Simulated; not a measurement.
Reactions of FH$_{5}$O$_{4}$Si$_{2}$, SMILES `O[SiH](F)[Si](O)(O)O`.

Computed with an electronic-structure code on PBE0-D4/def2-TZVP structures; ΔE is electronic, products minus reactants. CCSD(T)/CBS is the MP2 limit (def2-TZVPP, def2-QZVPP) plus CCSD(T) − MP2 in def2-TZVPP, frozen cores. This one scheme is used for every species. Functionals use def2-TZVPP. For Ga outer-core shells are correlated without core-valence functions, which leaves a few kJ/mol of doubt a bond. Scalar relativity is left out up to krypton. One conformer a species, not always the lowest. Close contacts that the SMILES don't draw, and that count in the energies: Ga···O 2.20 Å in `O[Si](O)(O)[O][GaH2]`.

```tsv
reaction	B2PLYP (kJ/mol)	ωB97X-V (kJ/mol)	PBE0-D4 (kJ/mol)	CCSD(T)/CBS(def2) (kJ/mol)
`O[SiH](F)[Si](O)(O)O` + `CCO[SiH2]N` → `CCO[Si](O)(O)O` + `N[SiH2][SiH](O)F`	-10	-13	-15	-13
`O[SiH](F)[Si](O)(O)O` + `[OH][GaH2]` → `O[Si](O)(O)[O][GaH2]` + `O[SiH2]F`	-165	-162	-151	-169
`O[SiH](F)[Si](O)(O)O` + `CO[SiH2]Cl` → `CO[Si](O)(O)O` + `O[SiH](F)[SiH2]Cl`	-11	-12	-15	-14
`O[SiH](F)[Si](O)(O)O` + `O[SiH2]O` → `O[SiH2]O[Si](O)(O)O` + `O[SiH2]F`	-163	-157	-146	-164
`O[SiH](F)[Si](O)(O)O` + `C[SiH](O)O` → `C[Si@H](O)O[Si@@H](O)F` + `O[SiH](O)O`	-168	-162	-150	-168
`O[SiH](F)[Si](O)(O)O` + `CCS` → `C[SiH](O)[Si](O)(O)O` + `FCS`	191	183	178	194
`O[SiH](F)[Si](O)(O)O` + `[OH][AlH2]` → `O[Si](O)(O)[O][AlH2]` + `O[SiH2]F`	-165	-156	-145	-163
`O[SiH](F)[Si](O)(O)O` + `F[SiH3]` → `O[SiH](O)O` + `O[SiH](F)[SiH2]F`	1	3	2	2
`O[SiH](F)[Si](O)(O)O` + `N#C[Si](Cl)(Cl)Cl` → `O[SiH](Cl)[Si](O)(O)O` + `N#C[Si](F)(Cl)Cl`	-9	-9	-10	-9
`O[SiH](F)[Si](O)(O)O` + H₂S → `O[SiH](F)S` + `O[SiH](O)O`	-89	-83	-80	-88
```

Largest T1 diagnostic: 0.015, for `[OH][GaH2]`.

Wall times of runs on species here (3 to 15 atoms): PBE0-D4/def2-TZVPP single point (27 runs), 0.25 to 14 s each on 2 to 4 threads, plus one NVIDIA H100 GPU for 7 of the runs; PBE0-D4/def2-TZVP vibrational analysis (19 runs), 2.9 s to 6 min each on 2 to 4 threads, plus one NVIDIA H100 GPU for one of the runs. They ran on various AMD EPYC, Arm Neoverse and Intel Xeon processors (where recorded). Some hosts and some GPUs were shared with other jobs. The program was a development build.
